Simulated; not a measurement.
Calculated with an electronic-structure code (gas phase, PBE0-D4/def2-TZVP geometries, no zero-point term in ΔE). CCSD(T)/CBS adds triple-zeta CCSD(T) − MP2 to the extrapolated MP2 energy (def2 sets, frozen cores). DFT in def2-TZVPP. B3LYP here is the variant with VWN-RPA as its local correlation; programs differ in this. def2 core potentials past Kr. For Ge, Sb outer-core shells are correlated without core-valence functions, which leaves a few kJ/mol of doubt a bond. Scalar relativity is left out up to krypton. Each species was taken in one conformer, which may not be the lowest.

Consider the substitution at a C–C bond: `CC[CH2][SbH2]` + `[OH][Ge][SH]` → `C[O][Ge][SH]` + `C[CH2][SbH2]`.

| level | ΔE (kJ/mol) | difference from CCSD(T)/CBS |
| --- | --- | --- |
| PBE-D4 | 55.3 | -8.2 |
| r2SCAN-D4 | 58.2 | -5.3 |
| PBE0-D4 | 59.9 | -3.6 |
| B3LYP-D4 | 52.1 | -11.4 |
| ωB97X-V | 58.6 | -4.9 |
| ωB97M-V | 60.7 | -2.8 |
| B2PLYP | 57.6 | -5.9 |
| PBE | 56.3 | -7.2 |
| r2SCAN | 58.3 | -5.2 |
| PBE0 | 60.7 | -2.8 |
| B3LYP | 53.9 | -9.6 |
| HF/def2-TZVPP | 57.6 | -5.9 |
| MP2/def2-TZVPP | 66.3 | 2.8 |
| SCS-MP2/def2-TZVPP | 62.4 | -1.1 |
| CCSD/def2-TZVPP | 62.3 | -1.2 |
| CCSD(T)/def2-TZVPP | 61.2 | -2.3 |
| HF/def2-QZVPP | 57.4 | -6.1 |
| MP2/def2-QZVPP | 67.6 | 4.1 |
| SCS-MP2/def2-QZVPP | 63.8 | 0.3 |
| HF/CBS(def2) | 57.4 | -6.1 |
| MP2/CBS(def2) | 68.6 | 5.1 |
| CCSD/CBS(def2) | 64.5 | 1.0 |
| CCSD(T)/CBS | 63.5 | 0 |

Largest T1 diagnostic among the species: 0.015.

In def2-TZVPP, CCSD(T) changes the Hartree–Fock value by +3.6 kJ/mol (the triples alone add −1.0 kJ/mol) and MP2 changes it by +8.7 kJ/mol. From PBE to PBE0 (25 % exact exchange), in def2-TZVPP and without D4, ΔE moves by +4.5 kJ/mol.

CCSD(T)/CBS has its own doubt, a few kJ/mol and more with outer-core shells, so smaller differences from it don't rank the levels.

Wall times of runs on species here (5 to 13 atoms): PBE-D4/def2-TZVPP single point (4 runs), 1.8 to 3.6 s each; r2SCAN-D4/def2-TZVPP single point (4 runs), 3.8 to 6.5 s each; wB97X-V/def2-TZVPP single point (4 runs), 5.5 to 12 s each; wB97M-V/def2-TZVPP single point (4 runs), 8 to 17 s each; PBE0-D4/def2-TZVP relaxation (4 runs), 20 to 29 s each; CCSD(T)/def2-TZVPP single point (4 runs), 26 s to 3.1 min each. They ran on 2 to 4 threads of Arm Neoverse V1 or Intel Xeon Platinum 8259CL (where recorded). Some hosts were shared, so the times are rough. The program was a development build.
